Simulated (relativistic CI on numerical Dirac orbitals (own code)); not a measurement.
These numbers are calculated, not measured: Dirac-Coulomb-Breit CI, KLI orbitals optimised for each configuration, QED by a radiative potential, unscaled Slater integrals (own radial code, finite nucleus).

Configuration list (outside the closed core [Kr] 4d10): 4f14.5s2.5p, 4f14.5s.5p2, 4f14.5s2.5d, 4f14.5s.5p.5d, 4f14.5s2.5f, 4f13.5s2.5p2, 4f14.5s.5p.5f, 4f14.5s2.5g, 4f14.5p2.5d, 4f14.5s2.6s, 4f14.5s.5d2, 4f14.5s.5p.5g, 4f14.5s2.6p, 4f13.5s2.5p.5d, 4f14.5p2.6s, 4f14.5s.5p.6s, 4f14.5s.5d.6s, 4f14.5s2.6d, 4f14.5s.5p.6p, 4f14.5p2.5g, 4f14.5p3, 4f13.5p4, 4f14.5p.5d2, 4f14.5d3, 4f14.5d2.5f, 4f13.5p2.5d2, 4f14.5p.5f2, 4f14.5d.5f2, 4f14.5f3, 4f13.5p2.5f2, 4f14.5p2.5f, 4f13.5p3.5f, 4f14.5s.5d.5f. Double excitations out of closed p, d and f shells are left out; levels of such configurations are missing from the list, as are those of other unlisted configurations, and high levels can miss mixing partners. These lack a partner that the ground configuration has and come out too high: 4f13.5s2.5p.5d, 4f14.5s2.5g, 4f14.5s2.6s, 4f14.5s2.6p, 4f14.5s2.6d.

At this charge energies of transitions that change n are usually good to better than 1 %, and those within a shell (Δn = 0) to a few per cent.

Outline of the computed level scheme of Fr XXV. Lowest level of each configuration: 4f14.5s2.5p 2P°_1/2 at 0.000 eV; 4f14.5s.5p2 4P_1/2 at 56.060 eV; 4f13.5s2.5p2 2F°_7/2 at 132.388 eV; 4f14.5s2.5d 2D_3/2 at 140.688 eV; 4f14.5p3 2P°_3/2 at 164.210 eV; 4f14.5s.5p.5d 4F°_3/2 at 185.887 eV.

Some strong electric-dipole decays among the lowest 45 levels: 4f14.5s.5p.5d 4D°_1/2 → 4f14.5s.5p2 4P_1/2 (7.4e+11 s⁻¹); 4f14.5s.5p.5d 4D°_3/2 → 4f14.5s.5p2 4P_1/2 (6.9e+11 s⁻¹); 4f14.5s2.5d 2D_3/2 → 4f14.5s2.5p 2P°_1/2 (6.7e+11 s⁻¹); 4f14.5s.5p2 2P_3/2 → 4f14.5s2.5p 2P°_3/2 (5.4e+11 s⁻¹); 4f14.5s2.5d 2D_5/2 → 4f14.5s2.5p 2P°_3/2 (3.9e+11 s⁻¹); 4f14.5p3 2D°_3/2 → 4f14.5s.5p2 2P_1/2 (3.7e+11 s⁻¹); 4f14.5s.5p2 2P_1/2 → 4f14.5s2.5p 2P°_1/2 (3.6e+11 s⁻¹); 4f14.5p3 2D°_5/2 → 4f14.5s.5p2 2D_3/2 (2.9e+11 s⁻¹).

LS names give the leading component of a level, which can be under half, so a name can repeat, a term be missing and a line seem to break the LS rules.

The calculation behind this took 7.7 s of wall time on one thread of Arm Neoverse V2. The host was shared with other jobs.
